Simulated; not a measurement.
Am70+, configuration [Ar] 3d7 (the NIST ground configuration).

All-electron calculation, scalar-relativistic Kohn-Sham, PBE, spin-unpolarised, spherical densities, point nucleus. Program: a radial shooting solver on a logarithmic mesh with Libxc functionals.

Energy parts (Ry):
total: -50701.0706
kinetic: 62273.4551
electron-nucleus: -118774.1250
Hartree: 6408.2342
exchange-correlation: -608.6349

Orbitals (lengths in bohr, moments of r in powers of bohr):
orbital	occ.	eigenvalue (Ry)	<r^2>
1s	2	-9614.308	0.0002380
2s	2	-2117.878	0.003515
2p	6	-1804.112	0.003194
3s	2	-786.3056	0.02133
3p	6	-698.0042	0.02270
3d	7	-632.2640	0.01843

The highest occupied level is 3d at -8602.4 eV. For comparison, the ionisation energy in NIST's Atomic Spectra Database is 8590 eV (theoretical). In exact Kohn-Sham theory the highest level is minus the ionisation energy; the functional's error, spin-orbit coupling or QED terms that a run lacks, the filling of open shells and the uncertainty of a tabulated value can all part the two.

Beside tabulated values, note that spin-unpolarised runs miss the spin-polarisation part of the exchange energy of open shells, and scalar-relativistic runs lack spin-orbit coupling.

The run behind this took 0.12 s of wall time on one thread (processor not recorded).
